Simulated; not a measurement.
Polarisability of the carbon ion C2+, [He] 2s2, at imaginary frequency. Method: scalar-relativistic Kohn-Sham, LDA (Slater exchange, Perdew-Wang correlation), spin-unpolarised, spherical densities, finite nucleus; Fermi nuclear charge, rms radius 2.4702 fm; computed with a radial shooting solver on a logarithmic mesh with Libxc functionals. Response by self-consistent Sternheimer equations with the Hartree and adiabatic LDA kernel, the relativistic mass of each level held fixed and spin-orbit coupling left out.

w (hartree),alpha1(iw) (bohr^3),alpha2(iw) (bohr^5)
0.00266,4.248,5.470
0.0143,4.244,5.469
0.0360,4.222,5.465
0.0697,4.150,5.452
0.118,3.978,5.419
0.186,3.640,5.346
0.280,3.091,5.197
0.413,2.374,4.911
0.605,1.631,4.400
0.892,1.011,3.587
1.35,0.5706,2.508
2.12,0.2889,1.408
3.59,0.1255,0.5963
6.94,0.04330,0.1756
17.5,0.009600,0.02891

Static values: alpha1 = 4.249 bohr^3 (0.6296 angstrom^3; uncoupled 8.006), alpha2 = 5.470 bohr^5, alpha3 = 18.23 bohr^7. C6 = 6.503, C8 = 61.51, triple-dipole C9 = 20.12 atomic units. One-pole (London) frequency 4 C6 / (3 alpha1^2) = 0.480 hartree, against 1.476 for minus the highest occupied eigenvalue.

The calculation behind this took 0.15 s of wall time on one thread (processor not recorded).
